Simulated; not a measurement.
# Molecular dynamics of LiH17O9

The input (input.yaml):

```yaml
accuracy: low
crystal:
  lattice:
    - [6.346295, 0.0, 0.0]
    - [0.0, 6.346295, 0.0]
    - [0.0, 0.0, 6.346295]
  atoms:
    - { symbol: O, position: [0.71733109, 0.61908401, 1.00140792] }
    - { symbol: H, position: [0.67838751, 0.77081153, 0.97628341] }
    - { symbol: H, position: [0.68701793, 0.54708464, 0.86870351] }
    - { symbol: O, position: [0.28476943, 0.64699505, 0.19625903] }
    - { symbol: H, position: [0.25496259, 0.78383295, 0.26666395] }
    - { symbol: H, position: [0.16427989, 0.54717283, 0.20308523] }
    - { symbol: O, position: [0.26591024, 0.03410452, 0.38635449] }
    - { symbol: H, position: [0.40704406, 0.11171162, 0.36817226] }
    - { symbol: H, position: [0.2629972, -0.01727486, 0.53313979] }
    - { symbol: O, position: [-0.0890732, 0.2533868, 0.7530641] }
    - { symbol: H, position: [0.00907122, 0.14140106, 0.71073424] }
    - { symbol: H, position: [-0.03598476, 0.29207519, 0.89548694] }
    - { symbol: O, position: [0.23608405, 0.9038786, 0.79494456] }
    - { symbol: H, position: [0.19782043, 0.78549442, 0.89286018] }
    - { symbol: H, position: [0.36606069, 0.9611775, 0.86224443] }
    - { symbol: O, position: [0.77519433, 0.69760423, 0.48303306] }
    - { symbol: H, position: [0.86772847, 0.58381741, 0.53258478] }
    - { symbol: H, position: [0.8657417, 0.78081262, 0.38800718] }
    - { symbol: O, position: [0.60767894, 1.02408104, 0.96908156] }
    - { symbol: H, position: [0.61619371, 1.09334827, 1.11140974] }
    - { symbol: H, position: [0.70874844, 1.10060101, 0.87770071] }
    - { symbol: O, position: [0.01797247, 0.31779065, 0.17019796] }
    - { symbol: H, position: [-0.12905592, 0.30145174, 0.22647278] }
    - { symbol: H, position: [0.09997577, 0.20874413, 0.2466965] }
    - { symbol: Li, position: [0.56044651, 0.52696935, 0.25227549] }
    - { symbol: O, position: [0.61960956, 0.24342523, 0.32492625] }
    - { symbol: H, position: [0.68679055, 0.21785146, 0.46010031] }
basis:
  ecutwfc: 420.0
kpoints:
  mp_grid: { grid: [1, 1, 1] }
hamiltonian:
  xc: pbe
  dispersion: d3bj
scf:
  occupations: { method: fermi_dirac, width: 0.05 }
  lower_state_search: "off"
md:
  timestep: 0.5
  n_steps: 300
  ensemble: nvt_langevin
  temperature: 400.0
  initial_velocities: maxwell_boltzmann
  seed: 850742
  friction: 0.02
  masses: [{ species: H, mass: 2.014 }]
```

Run as:

```bash
$ dft run input.yaml --threads 1 --pin off --max-ram 3072MiB --backend cpu --events-out ev --progress --plain --runs-dir out
```

It starts from a partly relaxed structure (largest force component 0.84 eV/Å).

Output, in part (step lines):

```
md step     0: t =     0.00 fs  T =   385.2 K  F+E_penalty+E_count = -5588.34798670 eV  E_kin = 1.344304 eV  (8 SCF iters)
md step     1: t =     0.50 fs  T =   365.4 K  F+E_penalty+E_count = -5588.32124733 eV  E_kin = 1.275154 eV  (8 SCF iters)
md step     2: t =     1.00 fs  T =   342.1 K  F+E_penalty+E_count = -5588.26358056 eV  E_kin = 1.194029 eV  (8 SCF iters)
md step     3: t =     1.50 fs  T =   301.1 K  F+E_penalty+E_count = -5588.18633909 eV  E_kin = 1.050941 eV  (8 SCF iters)
md step     4: t =     2.00 fs  T =   286.5 K  F+E_penalty+E_count = -5588.10370390 eV  E_kin = 0.999792 eV  (8 SCF iters)
md step     5: t =     2.50 fs  T =   265.2 K  F+E_penalty+E_count = -5588.02565759 eV  E_kin = 0.925442 eV  (5 SCF iters)
md step     6: t =     3.00 fs  T =   258.0 K  F+E_penalty+E_count = -5587.96001020 eV  E_kin = 0.900407 eV  (6 SCF iters)
md step     7: t =     3.50 fs  T =   250.0 K  F+E_penalty+E_count = -5587.91809574 eV  E_kin = 0.872375 eV  (6 SCF iters)
[... lines left out ...]
md step   300: t =   150.00 fs  T =   413.6 K  F+E_penalty+E_count = -5587.02804487 eV  E_kin = 1.443569 eV  (8 SCF iters)
```

The steps, from the saved trajectory:

```tsv
time (fs)	T (K)	potential energy less start (eV)
0.0	385	0.000
5.0	246	0.411
10.0	200	0.677
15.0	257	0.586
20.0	259	0.692
25.0	233	0.742
30.0	250	0.658
35.0	265	0.657
40.0	262	0.712
45.0	283	0.724
50.0	318	0.676
55.0	282	0.836
60.0	288	0.874
65.0	353	0.712
70.0	346	0.801
75.0	316	1.075
80.0	299	1.317
85.0	331	1.270
90.0	377	1.203
95.0	384	1.108
100.0	409	1.201
105.0	359	1.260
110.0	360	1.149
115.0	326	1.323
120.0	382	1.284
125.0	367	1.363
130.0	353	1.457
135.0	393	1.339
140.0	428	1.265
145.0	403	1.410
150.0	414	1.320
```

The run went to its last step. A run of 0.15 ps of so small a system gives no equilibrium averages. Limits of this set-up: coarse k mesh, low accuracy level.

Mean squared displacements from the first frame to the last, about the centre of mass: O 0.20 Å², H 0.35 Å², Li 0.37 Å².

Last frame:

```xyz
27
Lattice="6.3463 0.0000 0.0000 0.0000 6.3463 0.0000 0.0000 0.0000 6.3463" Properties=species:S:1:pos:R:3
O 4.921 4.129 5.883
H 4.208 4.830 5.971
H 4.843 3.890 4.947
O 2.177 3.879 1.040
H 1.895 4.814 1.165
H 1.272 3.338 1.172
O 1.621 0.068 2.058
H 2.501 0.661 2.184
H 1.319 -0.105 2.995
O -0.987 1.418 4.838
H -0.599 0.553 4.677
H -0.516 1.722 5.606
O 1.276 5.980 5.007
H 0.935 5.197 5.473
H 1.991 6.475 5.451
O 5.010 4.745 2.618
H 5.928 4.787 2.439
H 4.543 5.475 2.271
O 3.336 6.815 6.231
H 3.615 6.982 7.178
H 4.086 7.080 5.678
O 0.013 1.977 1.027
H -0.753 1.935 1.612
H 0.647 1.286 1.469
Li 3.758 3.221 2.007
O 3.899 1.323 2.358
H 4.348 1.157 3.250
```

Run time: 5.7 min on 1 thread of Arm Neoverse V2 (shared host), peak memory 0.35 GiB.
